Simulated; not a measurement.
PBE exchange is replaced step by step with exact exchange (0 % is PBE, 25 % PBE0; no dispersion term), basis def2-SVP. System: Ti(NCO)4 (TiC4N4O4). Charge 0, multiplicity 1. Geometry: PBE-D4/def2-SVP.

Geometry of the singlet:

```xyz
13

Ti   -0.004   -0.007    0.000
N     1.572    0.738    0.689
C     2.604    1.226    1.128
O     3.599    1.695    1.552
N    -0.471    0.880   -1.584
C    -0.768    1.465   -2.616
O    -1.056    2.029   -3.610
N    -1.385    0.184    1.253
C    -2.289    0.328    2.064
O    -3.160    0.464    2.846
N     0.270   -1.826   -0.358
C     0.455   -3.015   -0.576
O     0.632   -4.161   -0.787
```

```csv
exact exchange (%),HOMO (eV),LUMO (eV),gap (eV)
0,-7.48,-4.18,3.30
5,-7.76,-4.09,3.68
10,-8.05,-3.98,4.06
15,-8.33,-3.88,4.45
25,-8.91,-3.66,5.26
50,-10.40,-3.01,7.39
```

(1) Fit a straight line to the column «gap (eV)» against the share of exact exchange and predict its value at 35 %.

Answers

(1) With x = exact exchange (%) and y = gap (eV): mean x = 17.5, mean y = 4.69; Σ(x − x̄)(y − ȳ) = 134.3, Σ(x − x̄)² = 1638; slope b = 0.08199, intercept a = ȳ − b·x̄ = 3.255. The residuals of the fitted rows reach 0.04. At x = 35 the line gives 3.255 + (0.08199 × 35) = 6.12; the run gave 6.09, 0.03 less than the line.

Run times: 7 timed runs behind this (inputs of 13 atoms) needed 4.4 to 9.1 s of wall time each (median 7.5 s), on 2 threads of AMD EPYC 7R13. For example: PBE-D4/def2-SVP single point, 4.4 s. Launch command: `dft run in.yaml --threads 2 --pin off --events-out ev --progress --plain --max-ram 22528MiB --backend cpu`. The hosts were shared with other jobs. The program was a development build.
